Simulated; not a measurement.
mer-TiCl3(THF)3 (C₁₂H₂₄Cl₃O₃Ti). The state is a doublet with charge 0. Geometry r2SCAN-D4/def2-SVP; atoms count from 1.

```xyz
43

C     0.720    1.972   -1.335
C     0.636    2.256   -2.829
C    -0.699    1.611   -3.207
C    -0.661    0.338   -2.381
C    -3.040    0.348    0.508
C    -4.324   -0.399    0.195
C    -4.099   -1.723    0.928
C    -2.635   -2.010    0.636
C     3.035   -1.319    0.607
C     4.339   -0.952    1.291
C     3.847   -0.066    2.435
C     2.783    0.766    1.746
Cl    0.309   -2.230   -0.790
Cl   -0.399    1.709    1.700
Cl    0.202   -1.562    2.704
O    -0.022    0.739   -1.147
O    -2.023   -0.690    0.520
O     2.178   -0.144    0.774
Ti    0.041   -0.418    0.708
H     1.743    1.810   -0.965
H     0.238    2.743   -0.713
H     0.684    3.332   -3.051
H     1.460    1.759   -3.368
H    -1.540    2.252   -2.894
H    -0.801    1.409   -4.284
H    -1.643   -0.087   -2.127
H    -0.055   -0.458   -2.847
H    -2.736    1.103   -0.232
H    -3.051    0.827    1.501
H    -5.216    0.148    0.536
H    -4.420   -0.570   -0.891
H    -4.257   -1.590    2.011
H    -4.757   -2.535    0.583
H    -2.099   -2.549    1.429
H    -2.473   -2.529   -0.322
H     3.106   -1.525   -0.470
H     2.531   -2.166    1.098
H     4.889   -1.844    1.629
H     4.997   -0.381    0.613
H     3.379   -0.682    3.221
H     4.633    0.554    2.891
H     1.984    1.135    2.402
H     3.215    1.617    1.188
```

Single mean-field runs in def2-TZVP are fitted with def2-universal-jkfit.

(1) Estimate the Mulliken populations of the heavy atoms from the PBE0/def2-TZVP orbitals of the program.

(2) Where does the spin sit?

(3) And the Mayer bond orders between heavy atoms (over 0.3)?

Results:

(1) 
| atom | charge (e) | spin (α − β) | d electrons |
| --- | --- | --- | --- |
| C1 | -0.08 | 0.00 | – |
| C2 | -0.18 | 0.00 | – |
| C3 | -0.17 | 0.00 | – |
| C4 | -0.11 | 0.00 | – |
| C5 | -0.12 | 0.00 | – |
| C6 | -0.17 | 0.00 | – |
| C7 | -0.17 | 0.00 | – |
| C8 | -0.08 | 0.00 | – |
| C9 | -0.09 | 0.00 | – |
| C10 | -0.17 | 0.00 | – |
| C11 | -0.18 | 0.00 | – |
| C12 | -0.06 | 0.00 | – |
| Cl13 | -0.46 | -0.01 | – |
| Cl14 | -0.47 | 0.00 | – |
| Cl15 | -0.40 | -0.02 | – |
| O16 | -0.25 | -0.01 | – |
| O17 | -0.26 | -0.02 | – |
| O18 | -0.29 | -0.01 | – |
| Ti19 | 0.64 | 1.06 | 2.39 |
Mulliken values depend strongly on the basis.

(2) Summed by element: C 0.00, Cl -0.03, O -0.04, Ti 1.06, H 0.01, of 1 unpaired in all. Largest on single atoms: Ti19 1.06, Cl15 -0.02, O17 -0.02.

(3) Cl13–Ti19 0.90 (2.37 Å); Cl14–Ti19 0.87 (2.39 Å); Cl15–Ti19 1.02 (2.31 Å); O16–Ti19 0.34 (2.19 Å); O17–Ti19 0.41 (2.09 Å); O18–Ti19 0.39 (2.16 Å); C1–C2 1.03 (1.52 Å); C1–O16 0.87 (1.45 Å); C2–C3 1.01 (1.53 Å); C3–C4 1.02 (1.52 Å); C4–O16 0.87 (1.45 Å); C5–C6 1.02 (1.52 Å); C5–O17 0.85 (1.45 Å); C6–C7 1.00 (1.53 Å); C7–C8 1.02 (1.52 Å); C8–O17 0.84 (1.46 Å); C9–C10 1.01 (1.52 Å); C9–O18 0.85 (1.46 Å); C10–C11 1.00 (1.53 Å); C11–C12 1.03 (1.52 Å); C12–O18 0.84 (1.46 Å).
